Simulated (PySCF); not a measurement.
Molecule: `InChI=1S/C2H10BOP/c1-2-4-3-5/h2-3H2,1,5H3`.

Molfile (atoms numbered from 1):
```
C2H10BOP
     RDKit          3D

 15 14  0  0  0  0  0  0  0  0999 V2000
   -2.5140    0.0425    0.6316 C   0  0  0  0  0  0  0  0  0  0  0  0
   -1.2800   -0.7320    0.2271 C   0  0  0  0  0  0  0  0  0  0  0  0
   -0.1828    0.1296    0.1623 O   0  0  0  0  0  0  0  0  0  0  0  0
    1.0624   -0.4804   -0.1724 B   0  0  0  0  0  0  0  0  0  0  0  0
    2.4252    0.9630   -0.0631 P   0  0  0  0  0  0  0  0  0  0  0  0
   -3.3944   -0.6158    0.6867 H   0  0  0  0  0  0  0  0  0  0  0  0
   -2.7220    0.8416   -0.0963 H   0  0  0  0  0  0  0  0  0  0  0  0
   -2.3674    0.5119    1.6165 H   0  0  0  0  0  0  0  0  0  0  0  0
   -1.0896   -1.5498    0.9538 H   0  0  0  0  0  0  0  0  0  0  0  0
   -1.4467   -1.2244   -0.7541 H   0  0  0  0  0  0  0  0  0  0  0  0
    1.5436   -1.2827    0.6355 H   0  0  0  0  0  0  0  0  0  0  0  0
    1.2341   -0.8476   -1.3397 H   0  0  0  0  0  0  0  0  0  0  0  0
    2.6584    1.6156    1.1733 H   0  0  0  0  0  0  0  0  0  0  0  0
    2.3266    2.0922   -0.9141 H   0  0  0  0  0  0  0  0  0  0  0  0
    3.7313    0.5189   -0.3731 H   0  0  0  0  0  0  0  0  0  0  0  0
  1  2  1  0
  2  3  1  0
  3  4  1  0
  4  5  1  0
  1  6  1  0
  1  7  1  0
  1  8  1  0
  2  9  1  0
  2 10  1  0
  4 11  1  0
  4 12  1  0
  5 13  1  0
  5 14  1  0
  5 15  1  0
M  CHG  2   4  -1   5   1
M  END
```

Spin–spin couplings on one PBE0-D3(BJ)/def2-SVP geometry, PySCF, gas phase, non-relativistic, equivalent pairs averaged (spin–dipole term only in couplings to heteroatoms); isotopes 31P, 1H, 13C, 11B, 17O; basis pcJ-1.

How do the couplings (Hz) change with the functional? Times are CPU seconds on 1 thread of an Arm Neoverse V2, shared host.

## Answers


```
functional  functions  1J(P5,H13)  1J(C2,H9)  1J(C1,H6)  1J(B4,H11)  1J(B4,P5)  1J(C1,C2)  1J(O3,B4)  core-s
        HF        239       463.1      173.3      158.1       133.7       72.4       71.4      -23.1      40
       LDA        239       260.4      107.4      100.3        94.2      -10.1       25.3        0.4      20
       PBE        239       285.2      128.9      120.2       114.4       15.7       35.8       -1.1      30
       KT2        239       343.2      135.7      126.0       120.7      -12.2       26.9        4.1      32
      PBE0        239       315.9      134.0      124.0       115.7       22.9       40.6       -5.7      49
     B97-2        239       330.6      128.2      118.6       118.1       52.7       40.1       -7.1      48
 BHandHLYP        239       374.0      153.1      141.4       129.7       38.0       51.2      -12.0      53
 CAM-B3LYP        239       327.5      139.4      129.1       120.5       20.5       42.2       -7.7      69
```
